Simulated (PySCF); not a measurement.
BeF$_{2}$, charge -1, doublet, geometry from GFN2-xTB (such geometries of metal compounds can be far from the true shape) (a state made from the parent by changing its charge; the spin is typed, not shown lowest).

PySCF was given this input:
```python
from pyscf import gto, scf, dft, solvent

mol = gto.Mole()
mol.atom = '''
    Be    0.16083742   -0.61394482    0.36901490
    F     1.18939795    0.12779708   -0.63035450
    F    -1.26088124    0.14506728    0.46634788
'''
mol.basis = '6-31g'
mol.charge = -1
mol.spin = 1
mol.verbose = 3
mol.build()

mf = dft.UKS(mol)
mf.xc = 'pbe0'
mf = mf.PCM()
mf.with_solvent.method = 'IEF-PCM'
mf.with_solvent.eps = 1.8819
mf.with_solvent.vdw_scale = 1.0
mf.kernel()
```

Question: What does this run give for the Mulliken (on the basis functions themselves) charges in atom order, number of basis functions, total energy?

Answer: 
| Quantity | Value |
|---|---|
| Mulliken (on the basis functions themselves) charges in atom order | Be1 0.13, F2 -0.57, F3 -0.57 |
| number of basis functions | 27 |
| total energy | -214.3453 Eh |

These values belong to the state on which the SCF converged, which isn't shown to be the lowest.
